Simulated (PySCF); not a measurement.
Species: 4-ethynylanisole, C9H8O.
Geometry (PBE0-D3(BJ)/def2-SVP, Å), atoms numbered from 1 in this order:
```
atom  x, y, z in Å
C1    -4.6707    0.0801    0.5200
C2    -3.4618    0.0041    0.4396
C3    -2.0402   -0.0875    0.3448
C4    -1.2403    1.0634    0.3607
C5     0.1462    0.9815    0.2686
C6     0.7639   -0.2701    0.1575
O7     2.0934   -0.4555    0.0630
C8     2.9367    0.6624    0.0732
C9    -0.0261   -1.4296    0.1405
C10   -1.4035   -1.3391    0.2325
H11   -5.7399    0.1475    0.5914
H12   -1.7177    2.0413    0.4471
H13    0.7350    1.8987    0.2844
H14    3.9625    0.2831   -0.0140
H15    2.8469    1.2356    1.0127
H16    2.7327    1.3380   -0.7761
H17    0.4752   -2.3951    0.0533
H18   -2.0112   -2.2457    0.2185
```

Level of theory: PBE0-D3(BJ)/def2-SVP geometry optimisation, gas phase in PySCF 2.14.0.

Masses are those of the commonest isotopes; rigid-rotor values at the optimised geometry. The values belong to one conformer with, in the numbering `[CH:1]#[C:2][c:3]1[cH:4][cH:5][c:6]([O:7][CH3:8])[cH:9][cH:10]1`, C5–C6–O7–C8 0°.

Give the principal moments of inertia and the rotational constants in MHz.

Ia = 103.90, Ib = 715.22, Ic = 815.87 u·Å²; 505379 MHz·u·Å²/I gives A = 4864, B = 706.6, C = 619.4 MHz.

What kind of rotor is it?

A near-prolate asymmetric top; Ray's κ = -0.959.

What does the inertial defect say?

Not planar: Δ = Ic − Ia − Ib = -3.25 u·Å². For a rigid frame Δ = −2 Σ m c², so Σ m c² = 1.62 u·Å² lies off the ab plane, practically all of it from hydrogen. The atom farthest from that plane is 0.90 Å away.

Give the other two planar moments, Paa and Pbb, and the rms extents of the mass along the axes.

Paa = Σ m a² = (Ib + Ic − Ia)/2 = 713.59 and Pbb = Σ m b² = (Ia + Ic − Ib)/2 = 102.27 u·Å². With the mass M = 132.06 u, the rms extents √(P/M) along a, b and c are 2.32, 0.88, 0.11 Å.

Which types of transition are allowed, and where do some lines up to J = 2 fall?

The dipole components are |μa| = 1.81 D, |μb| = 1.09 D, |μc| = 0.00 D; the mirror of this Cs structure is the ab plane, so μc vanishes by symmetry and there are no c-type lines. The squared components, which scale the intensities, stand as 1.00 : 0.36 (a : b). Some lines, for components of 0.1 D or more:

```tsv
type	branch	J(Ka,Kc)	MHz	lower level (cm⁻¹)
a	R	1(0,1) ← 0(0,0)	1326	0.000
a	R	2(1,2) ← 1(1,1)	2565	0.183
a	R	2(0,2) ← 1(0,1)	2651	0.044
a	R	2(1,1) ← 1(1,0)	2739	0.186
b	Q	1(1,0) ← 1(0,1)	4245	0.044
b	Q	2(1,1) ← 2(0,2)	4333	0.133
b	R	1(1,1) ← 0(0,0)	5484	0.000
b	R	2(1,2) ← 1(0,1)	6722	0.044
b	Q	2(2,0) ← 2(1,1)	12474	0.277
b	Q	2(2,1) ← 2(1,2)	12734	0.268
b	R	2(2,1) ← 1(1,0)	15212	0.186
b	R	2(2,0) ← 1(1,1)	15300	0.183
```

Estimate the classical rotational partition function at 25 K, 100 K and 200 K.

Point group Cs, symmetry number σ = 1; q = (√π/σ)·√((kT/h)³/(ABC)), k/h = 20836.6 MHz/K: 14400 at 25 K, 116000 at 100 K, 327000 at 200 K.

Not checked by PBE0-D3(BJ)/def2-SVP frequencies. Zero-point vibration and centrifugal distortion are left out. A rigid rotor knows nothing of internal rotation, which can split or shift real lines.

Cost: the PBE0-D3(BJ)/def2-SVP geometry optimisation behind this (18 atoms in its input) took 77 s on one thread of Arm Neoverse V1, with a peak memory of 0.82 GiB. The host was shared with other jobs, which can slow a run.
